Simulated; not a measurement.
Input (B3LYP-D3(BJ)/def2-TZVP):

Input:
```yaml
crystal:
  periodic: [false, false, false]
  atoms:
    - {symbol: Al, position_ang: [-0.09986280, -0.13040329, 0.16035459]}
    - {symbol: H, position_ang: [1.29902809, 0.23450594, 0.81841256]}
    - {symbol: H, position_ang: [-0.16868356, 1.06853116, -1.28130801]}
    - {symbol: H, position_ang: [0.16787192, 0.39220571, -1.62171419]}
basis:
  gaussian:
    orbitals: def2-TZVP
hamiltonian:
  xc: b3lyp
  dispersion: d3bj
magnetization: {spin_polarized: true, initial_magnetization: 2}
phonons: {temperatures: {t_min: 298.15, t_max: 298.15, t_step: 100}}
```

Output:

```
WARN dft: RAYON_NUM_THREADS=1 ignored (pool sized by the plan → 1); use --threads N
Functional definition: B3LYP
integrals: 0.01 GiB planned
391 factors; their error is unknown
mean field: 0.13 GiB planned
mean field evaluation 1: about -6642.1879 eV, gradient 9.0e0 eV
mean field evaluation 2: about -6642.6840 eV, gradient 5.9e0 eV
mean field evaluation 4: about -6643.0287 eV, gradient 2.7e-1 eV
mean field evaluation 8: about -6643.0374 eV, gradient 5.8e-3 eV
mean field -6643.03742132 eV, -244.1271224209 hartree, gradient 8.8e-5 eV, S^2 2.002001; 0 other end points of the search recorded, 0 dependent functions left out
the calculation of the forces begins
reference -6643.03762951 eV, -244.1271300720 hartree; 9, 7 occupied and 46, 48 virtual orbitals, 391 factors
these checks for a lower state are left out or cut short: stability, starts, cluster_reference, orbital_swaps, neighbouring_geometries, increment
integrals: 0.01 GiB planned
391 factors; their error is unknown
mean field: 0.13 GiB planned
mean field evaluation 16: about -6643.0375 eV, gradient 4.2e-2 eV
mean field -6643.03752456 eV, -244.1271262151 hartree, gradient 2.5e-6 eV, S^2 2.002000; 0 other end points of the search recorded, 0 dependent functions left out
the calculation of the forces begins
reference -6643.03773274 eV, -244.1271338654 hartree; 9, 7 occupied and 46, 48 virtual orbitals, 391 factors
these checks for a lower state are left out or cut short: stability, starts, cluster_reference, orbital_swaps, neighbouring_geometries, increment
integrals: 0.01 GiB planned
391 factors; their error is unknown
mean field: 0.13 GiB planned
mean field -6643.03728647 eV, -244.1271174653 hartree, gradient 2.3e-6 eV, S^2 2.002002; 0 other end points of the search recorded, 0 dependent functions left out
the calculation of the forces begins
reference -6643.03749469 eV, -244.1271251174 hartree; 9, 7 occupied and 46, 48 virtual orbitals, 391 factors
these checks for a lower state are left out or cut short: stability, starts, cluster_reference, orbital_swaps, neighbouring_geometries, increment
integrals: 0.01 GiB planned
391 factors; their error is unknown
mean field: 0.13 GiB planned
mean field evaluation 32: about -6643.0374 eV, gradient 5.5e-5 eV
mean field -6643.03741225 eV, -244.1271220878 hartree, gradient 9.2e-7 eV, S^2 2.001991; 0 other end points of the search recorded, 0 dependent functions left out
the calculation of the forces begins
reference -6643.03762046 eV, -244.1271297393 hartree; 9, 7 occupied and 46, 48 virtual orbitals, 391 factors
these checks for a lower state are left out or cut short: stability, starts, cluster_reference, orbital_swaps, neighbouring_geometries, increment
integrals: 0.01 GiB planned
391 factors; their error is unknown
mean field: 0.13 GiB planned
mean field -6643.03738934 eV, -244.1271212456 hartree, gradient 1.1e-6 eV, S^2 2.002012; 0 other end points of the search recorded, 0 dependent functions left out
the calculation of the forces begins
reference -6643.03759753 eV, -244.1271288965 hartree; 9, 7 occupied and 46, 48 virtual orbitals, 391 factors
these checks for a lower state are left out or cut short: stability, starts, cluster_reference, orbital_swaps, neighbouring_geometries, increment
integrals: 0.01 GiB planned
391 factors; their error is unknown
mean field: 0.13 GiB planned
mean field -6643.03740949 eV, -244.1271219863 hartree, gradient 1.1e-6 eV, S^2 2.001999; 0 other end points of the search recorded, 0 dependent functions left out
the calculation of the forces begins
reference -6643.03761769 eV, -244.1271296374 hartree; 9, 7 occupied and 46, 48 virtual orbitals, 391 factors
these checks for a lower state are left out or cut short: stability, starts, cluster_reference, orbital_swaps, neighbouring_geometries, increment
integrals: 0.01 GiB planned
391 factors; their error is unknown
mean field: 0.13 GiB planned
mean field -6643.03742336 eV, -244.1271224959 hartree, gradient 1.1e-6 eV, S^2 2.002004; 0 other end points of the search recorded, 0 dependent functions left out
the calculation of the forces begins
reference -6643.03763156 eV, -244.1271301472 hartree; 9, 7 occupied and 46, 48 virtual orbitals, 391 factors
these checks for a lower state are left out or cut short: stability, starts, cluster_reference, orbital_swaps, neighbouring_geometries, increment
integrals: 0.01 GiB planned
391 factors; their error is unknown
mean field: 0.13 GiB planned
mean field -6643.03740092 eV, -244.1271216712 hartree, gradient 2.1e-6 eV, S^2 2.002011; 0 other end points of the search recorded, 0 dependent functions left out
the calculation of the forces begins
reference -6643.03760911 eV, -244.1271293221 hartree; 9, 7 occupied and 46, 48 virtual orbitals, 391 factors
these checks for a lower state are left out or cut short: stability, starts, cluster_reference, orbital_swaps, neighbouring_geometries, increment
integrals: 0.01 GiB planned
391 factors; their error is unknown
mean field: 0.13 GiB planned
mean field evaluation 64: about -6643.0374 eV, gradient 4.2e-5 eV
mean field -6643.03740516 eV, -244.1271218272 hartree, gradient 1.6e-6 eV, S^2 2.001992; 0 other end points of the search recorded, 0 dependent functions left out
the calculation of the forces begins
reference -6643.03761337 eV, -244.1271294786 hartree; 9, 7 occupied and 46, 48 virtual orbitals, 391 factors
these checks for a lower state are left out or cut short: stability, starts, cluster_reference, orbital_swaps, neighbouring_geometries, increment
integrals: 0.01 GiB planned
391 factors; their error is unknown
mean field: 0.13 GiB planned
mean field -6643.03741533 eV, -244.1271222008 hartree, gradient 1.5e-6 eV, S^2 2.002001; 0 other end points of the search recorded, 0 dependent functions left out
the calculation of the forces begins
reference -6643.03762355 eV, -244.1271298530 hartree; 9, 7 occupied and 46, 48 virtual orbitals, 391 factors
these checks for a lower state are left out or cut short: stability, starts, cluster_reference, orbital_swaps, neighbouring_geometries, increment
integrals: 0.01 GiB planned
391 factors; their error is unknown
mean field: 0.13 GiB planned
mean field -6643.03740665 eV, -244.1271218820 hartree, gradient 1.4e-6 eV, S^2 2.002001; 0 other end points of the search recorded, 0 dependent functions left out
the calculation of the forces begins
reference -6643.03761482 eV, -244.1271295322 hartree; 9, 7 occupied and 46, 48 virtual orbitals, 391 factors
these checks for a lower state are left out or cut short: stability, starts, cluster_reference, orbital_swaps, neighbouring_geometries, increment
integrals: 0.01 GiB planned
391 factors; their error is unknown
mean field: 0.13 GiB planned
mean field -6643.03733104 eV, -244.1271191033 hartree, gradient 1.7e-6 eV, S^2 2.002003; 0 other end points of the search recorded, 0 dependent functions left out
the calculation of the forces begins
reference -6643.03753919 eV, -244.1271267526 hartree; 9, 7 occupied and 46, 48 virtual orbitals, 391 factors
these checks for a lower state are left out or cut short: stability, starts, cluster_reference, orbital_swaps, neighbouring_geometries, increment
integrals: 0.01 GiB planned
391 factors; their error is unknown
mean field: 0.13 GiB planned
mean field -6643.03742752 eV, -244.1271226488 hartree, gradient 1.5e-6 eV, S^2 2.001999; 0 other end points of the search recorded, 0 dependent functions left out
the calculation of the forces begins
reference -6643.03763577 eV, -244.1271303019 hartree; 9, 7 occupied and 46, 48 virtual orbitals, 391 factors
these checks for a lower state are left out or cut short: stability, starts, cluster_reference, orbital_swaps, neighbouring_geometries, increment
integrals: 0.01 GiB planned
391 factors; their error is unknown
mean field: 0.13 GiB planned
mean field evaluation 96: about -6643.0374 eV, gradient 1.2e-6 eV
mean field -6643.03744779 eV, -244.1271233938 hartree, gradient 1.2e-6 eV, S^2 2.002000; 0 other end points of the search recorded, 0 dependent functions left out
the calculation of the forces begins
reference -6643.03765595 eV, -244.1271310435 hartree; 9, 7 occupied and 46, 48 virtual orbitals, 391 factors
these checks for a lower state are left out or cut short: stability, starts, cluster_reference, orbital_swaps, neighbouring_geometries, increment
integrals: 0.01 GiB planned
391 factors; their error is unknown
mean field: 0.13 GiB planned
mean field -6643.03737097 eV, -244.1271205706 hartree, gradient 2.8e-6 eV, S^2 2.002002; 0 other end points of the search recorded, 0 dependent functions left out
the calculation of the forces begins
reference -6643.03757921 eV, -244.1271282233 hartree; 9, 7 occupied and 46, 48 virtual orbitals, 391 factors
Total energy: -6643.10165429 eV, -244.1294829391 hartree
Atom 0 at    -0.099863    -0.130403     0.160355 Å, force    -0.001054    -0.000464    -0.000121 eV/Å
Atom 1 at     1.299028     0.234506     0.818413 Å, force     0.001340     0.000149     0.001029 eV/Å
Atom 2 at    -0.168684     1.068531    -1.281308 Å, force     0.000448    -0.001031    -0.001052 eV/Å
Atom 3 at     0.167872     0.392206    -1.621714 Å, force    -0.000734     0.001346     0.000144 eV/Å
Dipole moment:    -0.115803     0.014706    -0.143711 e Å
Vibrations: 507.12 682.06 768.57 1182.24 1852.20 2952.50 cm⁻¹, zero-point energy 0.492508 eV
```
